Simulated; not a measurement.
Species: neutral gadolinium. Configuration: [Xe] 4f7 5d1 6s2. Calculated with a radial shooting solver on a logarithmic mesh with Libxc functionals: Dirac Kohn-Sham, PBEsol, spin-unpolarised, spherical densities, point nucleus; open shells are shared between the two j in proportion to 2j + 1.

Spin-orbit splittings of the eigenvalues, e(l+1/2) - e(l-1/2), with zeta = 2 splitting/(2l+1) and mean radii in bohr:

shell	occ.	splitting (eV)	zeta (eV)	<r> j=l-1/2	<r> j=l+1/2
2p	6	695.4	463.6	0.07747	0.08431
3p	6	142.6	95.09	0.2337	0.2468
3d	10	31.08	12.43	0.2188	0.2229
4p	6	31.81	21.21	0.5648	0.5944
4d	10	5.752	2.301	0.6301	0.6406
4f	7	0.7562	0.2161	0.8594	0.8724
5p	6	4.372	2.914	1.495	1.592
5d	1	0.2689	0.1075	2.780	2.885

Run time: the calculation behind this took 0.14 s of wall time on one thread (processor not recorded).
